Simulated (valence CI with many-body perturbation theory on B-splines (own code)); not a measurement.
**E1 transitions of Mc¹⁰¹⁺**

Level of theory: relativistic CI+MBPT: four valence electrons over a frozen Dirac-Fock core [Ne], radial functions for each j: 11 s, 11 p, 10 d, 8 f, 5 g, 2 h, with the one-electron correlation potential Σ1, the two-electron term Σ2, the three-electron term Σ3, Breit, model QED; selected CI, second order for the rest, scaled by the run's own slope (own B-spline code, finite nucleus).

The last digits are not significant, and no measured levels were compared; by estimate large intervals hold to a few tenths of a per cent, small ones and those within an open d or f shell to about a per cent. Among the levels kept, up to 1100 cm⁻¹ of a level comes from second order outside the variational space, and about a tenth of that is noise between levels of different J, which matters for small intervals. The start configuration was taken from a lighter ion of the sequence.

Lines 201 to 250 of 556 in falling wavelength, among levels below 12066 eV, chosen from the strongest by gf and those to the six lowest levels. Wavelengths and rates use the calculated energies. Electric multipoles are in the length gauge, E1 and E2 with the static RPA response of the core. Weak lines are less certain than strong ones. Lines between different terms over intervals too small for the method are left out, as are lines whose strength nearly cancels. Where a level lies close to another of its J and parity, the split of strength between their lines is uncertain. The highest levels of a list are the least certain.

Levels are named by their leading jj configuration (3d3/2^4 stands for four electrons in 3d with j = 3/2), which in mixed levels can hold well under half, so a name can repeat and another be missing. Letters in brackets count levels of one name in rising energy.

| λ vac (Å) | Upper | Lower | A (s⁻¹) | S (a.u.) with core polarisation | S without |
| --- | --- | --- | --- | --- | --- |
| 3.232 | (3s 3p3/2^2 3d3/2) J=1 [b] | (3s^2 3p3/2 3d3/2) J=0 | 4.76e+13 | 2.38e-03 | 2.40e-03 |
| 3.232 | (3s 3p3/2^2 3d5/2) J=2 [a] | (3s^2 3p3/2 3d5/2) J=3 | 4.52e+13 | 3.76e-03 | 3.80e-03 |
| 3.231 | (3p1/2 3p3/2^2 3d3/2) J=2 [b] | (3s 3p1/2 3p3/2 3d3/2) J=2 [c] | 2.28e+13 | 1.90e-03 | 1.92e-03 |
| 3.231 | (3s 3p3/2^2 3d3/2) J=1 [b] | (3s^2 3p3/2 3d3/2) J=1 | 2.63e+13 | 1.31e-03 | 1.33e-03 |
| 3.231 | (3p1/2^2 3p3/2 3d5/2) J=2 | (3s 3p1/2^2 3d5/2) J=2 | 3.59e+13 | 2.98e-03 | 3.01e-03 |
| 3.231 | (3s 3p3/2^2 3d5/2) J=3 [b] | (3s^2 3p3/2 3d5/2) J=3 | 1.21e+13 | 1.41e-03 | 1.42e-03 |
| 3.231 | (3s 3p3/2^2 3d5/2) J=1 [a] | (3s^2 3p3/2 3d5/2) J=2 | 1.28e+14 | 6.41e-03 | 6.47e-03 |
| 3.230 | (3s 3p1/2 3p3/2 3d3/2) J=2 [d] | (3s^2 3p1/2 3d3/2) J=1 | 1.11e+14 | 9.24e-03 | 9.33e-03 |
| 3.229 | (3p1/2 3p3/2 3d3/2^2) J=2 [a] | (3p1/2^2 3p3/2 3d3/2) J=1 | 1.56e+13 | 1.30e-03 | 1.31e-03 |
| 3.229 | (3s 3p3/2^2 3d3/2) J=2 [a] | (3s 3p1/2 3p3/2^2) J=2 [b] | 1.07e+14 | 8.89e-03 | 8.97e-03 |
| 3.228 | (3s 3p3/2 3d3/2^2) J=2 [c] | (3s^2 3d3/2^2) J=2 | 1.16e+14 | 9.64e-03 | 9.74e-03 |
| 3.228 | (3s 3p3/2^2 3d5/2) J=3 [a] | (3s^2 3p3/2 3d5/2) J=2 | 1.06e+14 | 1.24e-02 | 1.25e-02 |
| 3.228 | (3s 3p3/2 3d3/2^2) J=1 [b] | (3s^2 3d3/2^2) J=2 | 7.95e+13 | 3.96e-03 | 3.99e-03 |
| 3.227 | (3s 3p1/2 3p3/2 3d3/2) J=1 [a] | (3s 3p1/2^2 3p3/2) J=2 | 3.19e+12 | 1.59e-04 | 1.61e-04 |
| 3.227 | (3s 3p3/2 3d3/2^2) J=3 [a] | (3s 3p1/2 3p3/2 3d3/2) J=2 [d] | 1.10e+14 | 1.27e-02 | 1.29e-02 |
| 3.227 | (3p1/2 3p3/2 3d3/2^2) J=3 [b] | (3s 3p1/2 3d3/2^2) J=2 [b] | 2.41e+14 | 2.80e-02 | 2.83e-02 |
| 3.226 | (3p1/2^2 3p3/2^2) J=2 | (3s 3p1/2^2 3p3/2) J=1 | 5.84e+13 | 4.84e-03 | 4.89e-03 |
| 3.226 | (3s 3p1/2 3p3/2 3d5/2) J=4 [c] | (3s^2 3p1/2 3d5/2) J=3 | 7.75e+13 | 1.16e-02 | 1.17e-02 |
| 3.225 | (3p1/2 3p3/2 3d3/2^2) J=1 [c] | (3s 3p1/2 3d3/2^2) J=1 [b] | 9.10e+13 | 4.52e-03 | 4.57e-03 |
| 3.225 | (3s 3p3/2^2 3d5/2) J=2 [b] | (3s^2 3p3/2 3d5/2) J=1 | 1.06e+14 | 8.74e-03 | 8.83e-03 |
| 3.224 | (3s 3p3/2 3d3/2^2) J=2 [a] | (3s 3p1/2 3p3/2 3d3/2) J=1 [d] | 2.92e+13 | 2.41e-03 | 2.44e-03 |
| 3.224 | (3s 3p1/2 3p3/2^2) J=0 | (3s^2 3p1/2 3p3/2) J=1 | 5.12e+13 | 8.47e-04 | 8.55e-04 |
| 3.224 | (3s 3p3/2^2 3d3/2) J=1 [a] | (3s 3p1/2 3p3/2^2) J=1 [b] | 2.92e+13 | 1.45e-03 | 1.46e-03 |
| 3.224 | (3s 3p3/2^2 3d5/2) J=4 [b] | (3s^2 3p3/2 3d5/2) J=3 | 1.16e+14 | 1.73e-02 | 1.75e-02 |
| 3.224 | (3s 3p1/2 3p3/2 3d3/2) J=1 [d] | (3s^2 3p1/2 3d3/2) J=1 | 4.48e+13 | 2.22e-03 | 2.24e-03 |
| 3.223 | (3p1/2 3p3/2^2 3d3/2) J=1 [b] | (3s 3p1/2 3p3/2 3d3/2) J=2 [d] | 8.01e+13 | 3.97e-03 | 4.01e-03 |
| 3.223 | (3s 3p1/2 3p3/2 3d5/2) J=3 [c] | (3s^2 3p1/2 3d5/2) J=2 | 1.26e+14 | 1.45e-02 | 1.47e-02 |
| 3.222 | (3s 3p3/2 3d3/2^2) J=3 [b] | (3s^2 3d3/2^2) J=2 | 5.23e+14 | 6.05e-02 | 6.11e-02 |
| 3.221 | (3s 3p3/2^3) J=2 | (3s^2 3p3/2^2) J=2 | 2.01e+14 | 1.66e-02 | 1.67e-02 |
| 3.221 | (3p1/2 3p3/2 3d3/2^2) J=1 [a] | (3p1/2^2 3p3/2 3d3/2) J=1 | 2.52e+13 | 1.25e-03 | 1.26e-03 |
| 3.221 | (3p1/2 3p3/2^3) J=1 | (3s 3p1/2 3p3/2^2) J=1 [a] | 4.54e+13 | 2.25e-03 | 2.27e-03 |
| 3.221 | (3p1/2 3p3/2 3d3/2^2) J=2 [c] | (3s 3p1/2 3d3/2^2) J=2 [b] | 1.97e+13 | 1.63e-03 | 1.64e-03 |
| 3.221 | (3p1/2 3p3/2^2 3d3/2) J=3 [a] | (3s 3p1/2 3p3/2 3d3/2) J=2 [b] | 1.29e+14 | 1.49e-02 | 1.50e-02 |
| 3.219 | (3s 3p1/2 3p3/2 3d3/2) J=3 [a] | (3s 3p1/2^2 3p3/2) J=2 | 3.56e+12 | 4.10e-04 | 4.14e-04 |
| 3.219 | (3p1/2 3p3/2^2 3d3/2) J=2 [b] | (3s 3p1/2 3p3/2 3d3/2) J=1 [b] | 4.79e+13 | 3.94e-03 | 3.98e-03 |
| 3.219 | (3s 3p3/2 3d3/2^2) J=1 [c] | (3s^2 3d3/2^2) J=0 [b] | 3.71e+14 | 1.83e-02 | 1.85e-02 |
| 3.217 | (3s^2 3d3/2^2) J=0 [a] | (3s^2 3p1/2 3d3/2) J=1 | 8.46e+13 | 1.39e-03 | 1.40e-03 |
| 3.217 | (3s 3p1/2 3p3/2 3d5/2) J=1 [b] | (3s^2 3p1/2 3d5/2) J=2 | 5.95e+13 | 2.93e-03 | 2.96e-03 |
| 3.217 | (3s 3p1/2 3p3/2 3d3/2) J=2 [b] | (3s^2 3p1/2 3d3/2) J=2 | 7.35e+13 | 6.04e-03 | 6.10e-03 |
| 3.217 | (3s 3p1/2 3d3/2 3d5/2) J=4 [a] | (3s 3p1/2^2 3d5/2) J=3 | 1.17e+13 | 1.73e-03 | 1.74e-03 |
| 3.217 | (3p1/2 3p3/2 3d3/2^2) J=1 [a] | (3p1/2^2 3p3/2 3d3/2) J=2 | 7.59e+13 | 3.74e-03 | 3.78e-03 |
| 3.216 | (3p1/2 3p3/2^3) J=1 | (3s 3p1/2 3p3/2^2) J=2 [b] | 6.42e+13 | 3.16e-03 | 3.20e-03 |
| 3.216 | (3p1/2 3p3/2^2 3d3/2) J=2 [c] | (3s 3p1/2 3p3/2 3d3/2) J=1 [c] | 3.72e+13 | 3.05e-03 | 3.08e-03 |
| 3.216 | (3p1/2^2 3p3/2 3d5/2) J=3 | (3s 3p1/2^2 3d5/2) J=2 | 2.07e+13 | 2.38e-03 | 2.40e-03 |
| 3.215 | (3s 3p1/2 3d3/2^2) J=3 | (3s 3p1/2^2 3d3/2) J=2 | 1.51e+13 | 1.74e-03 | 1.75e-03 |
| 3.215 | (3s 3p1/2 3p3/2^2) J=2 [b] | (3s^2 3p1/2 3p3/2) J=2 | 9.66e+13 | 7.93e-03 | 8.00e-03 |
| 3.215 | (3s 3p1/2^2 3p3/2) J=1 | (3s^2 3p1/2^2) J=0 | 4.56e+13 | 2.24e-03 | 2.26e-03 |
| 3.215 | (3p1/2 3p3/2 3d3/2^2) J=2 [c] | (3s 3p1/2 3d3/2^2) J=1 [b] | 2.87e+13 | 2.35e-03 | 2.38e-03 |
| 3.214 | (3p1/2 3p3/2^2 3d3/2) J=2 [c] | (3s 3p1/2 3p3/2 3d3/2) J=3 [c] | 4.67e+13 | 3.83e-03 | 3.87e-03 |
| 3.214 | (3p1/2 3p3/2^2 3d3/2) J=1 [c] | (3s 3p1/2 3p3/2 3d3/2) J=1 [d] | 6.79e+13 | 3.34e-03 | 3.37e-03 |

The calculation behind this took 3.9 min on one thread of Arm Neoverse N1. The host was shared, so the time is rough.
